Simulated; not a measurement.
Values are calculated unless marked as measured or tabulated.
No, 102 electrons, occupied as [Rn] 5f13.5 7s2 7p0.5 (fractional occupations, a model configuration). Level of theory: scalar-relativistic Kohn-Sham, PBE, spin-unpolarised, spherical densities, finite nucleus; Fermi nuclear charge, rms radius 5.9 fm (estimated from 0.836 A^(1/3) + 0.57 fm) (a radial shooting solver on a logarithmic mesh with Libxc functionals). Some entries of the table are withheld. Estimate them.

orbital  occ.  eigenvalue (hartree)  r(max) (bohr)
1s          2             -5510.278            (1)
2s          2             -1073.703        0.04084
2p          6             -854.8080        0.03612
3s          2             -279.7227         0.1166
3p          6             -220.3383         0.1221
3d         10             -176.8403         0.1004
4s          2             -75.35923         0.2585
4p          6             -56.04859         0.2815
4d         10             -39.46876         0.2839
4f         14             -22.91911         0.2421
5s          2             -17.50848         0.5236
5p          6             -11.27880         0.5884
5d         10              -5.54803         0.6542
6s          2              -2.47580          1.094
6p          6              -1.05852          1.344
5f       13.5              -0.35916            (2)
7s          2              -0.19584            (3)
7p        0.5              -0.05141          4.603

Answer. 
(1) 1s r(max) (bohr): 0.006633
(2) 5f r(max) (bohr): 0.7825
(3) 7s r(max) (bohr): 2.981

Time and hardware: the calculation behind this took 0.2 s on one thread (processor not recorded).
